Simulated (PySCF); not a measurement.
Finite-field polarisability of F- (fluorine, charge -1)

[Ne], closed-shell 1S. Calculation: PySCF 2.14, in aug-cc-pwCVTZ (7s6p4d2f, 59 functions); no relativity, point nucleus. Frozen: 1s2. Energy changes in a uniform field (μhartree):

| axis | F (au) | HF | MP2 | CCSD | CCSD(T) |
| --- | --- | --- | --- | --- | --- |
| x | 0.0053 | -99.773 | -125.324 | -118.311 | -123.730 |
| x | 0.0106 | -399.384 | -501.747 | -473.662 | -495.380 |

**Question.** Derive α along x at CCSD(T) from the two fields.

**Answer.** With ΔE = −αF²/2 − γF⁴/24, α = −(16 ΔE(F) − ΔE(2F))/(6F²) = 8.807 bohr³.

**Question.** And the mean polarisability at each level?

**Answer.** HF 7.102, MP2 8.920, CCSD 8.421, CCSD(T) 8.807 bohr³.

The polarisability of an anion needs two sets of diffuse s and p functions; this basis lacks them, so these values show the method and not the converged property.
